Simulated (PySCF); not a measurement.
Lowest triplet excitation (TDA) (eV) of eight silicon and germanium compounds: TDDFT-PBE beside TDDFT-CAM-B3LYP, computed with PySCF for isolated molecules in the bases named; differences from unrounded values. The eight are the first of their class met in an unordered collection, after screening for sound electronic states; none was chosen by its value. Each molecule has one DFT geometry for both levels.

```tsv
molecule	basis	TDDFT-CAM-B3LYP	TDDFT-PBE	difference
CH4ClFOSi, SMILES F[Si@@H](Cl)CO	def2-SVPD	6.04	5.22	-0.81
C2H5ClOSi, SMILES C=CO[SiH2]Cl	def2-SVPD	4.17	4.26	0.09
Si(CF3)(Cl)2(H) (CHCl2F3Si), SMILES [SiH](Cl)(C(F)(F)F)Cl	def2-SVPD	7.35	6.39	-0.96
ClH6NSi3, SMILES [SiH2]1[SiH](Cl)[SiH2]N1	def2-SVPD	4.56	4.12	-0.44
CH3F3OSi, SMILES OC[Si](F)(F)F	def2-SVPD	6.51	5.77	-0.74
Ge(H)2(vinyl)(NH2) (C2H7GeN), SMILES C=[CH][GeH2][NH2]	def2-SVPD	4.24	4.11	-0.13
Si(H)3(OAc) (C2H6O2Si), SMILES CC(=O)O[SiH3]	def2-SVPD	5.32	5.01	-0.31
C3H5ClOSi, SMILES O1C=C[Si@@H](Cl)C1	def2-SVPD	4.01	3.98	-0.03
```

TDDFT-PBE lies below TDDFT-CAM-B3LYP in 7 and above it in 1 of the eight; the mean signed difference is -0.42 and the largest -0.96 eV.
